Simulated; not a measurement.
Effect of the nuclear size on neutral meitnerium, [Rn] 5f14 6d7 7s2. All-electron calculation, Dirac Kohn-Sham, LDA (Slater exchange, Perdew-Wang correlation), spin-unpolarised, spherical densities, finite nucleus; open shells fill j = l - 1/2 first; Fermi nuclear charge, rms radius 6.02 fm. Program: a radial shooting solver on a logarithmic mesh with Libxc functionals. The rms radius is varied about that value; shifts are against it.

| rms radius (fm) | total energy shift (eV) | density at nucleus (e/bohr^3) | 1s1/2 shift (meV) | 2s1/2 shift (meV) | 6s1/2 shift (meV) | 6p1/2 shift (meV) | 7s1/2 shift (meV) | 6d5/2 shift (meV) | 7p1/2 (empty) shift (meV) |
|---|---|---|---|---|---|---|---|---|---|
| 4.9662 | -648 | 3.142e+07 | -234000 | -48100 | -218 | -21.5 | -20.1 | 8.98 | 1.67 |
| 5.5441 | -295 | 2.858e+07 | -107000 | -21900 | -99.3 | -9.81 | -9.15 | 4.09 | 0.756 |
| 6.0196 | 0 | 2.662e+07 | 0.000 | 0.000 | 0.000 | 0.000 | 0.000 | 0.000 | 0.000 |
| 6.4109 | 245 | 2.521e+07 | 88700 | 18200 | 82.4 | 8.21 | 7.59 | -3.40 | -0.627 |
| 6.8684 | 534 | 2.375e+07 | 193000 | 39600 | 180 | 17.9 | 16.5 | -7.41 | -1.36 |

Slopes of the eigenvalues against <r^2> in GHz/fm^2, as finite differences over the two radii next to the reference (eigenvalue slopes, not the field-shift constants of lines): 1s1/2 4560000, 2s1/2 935000, 6s1/2 4240, 6p1/2 420, 7s1/2 391, 6d5/2 -175, 7p1/2 (empty) -32.3.

Time and hardware: 5 timed runs behind this took 0.21 s of wall time each, on one thread (processor not recorded).
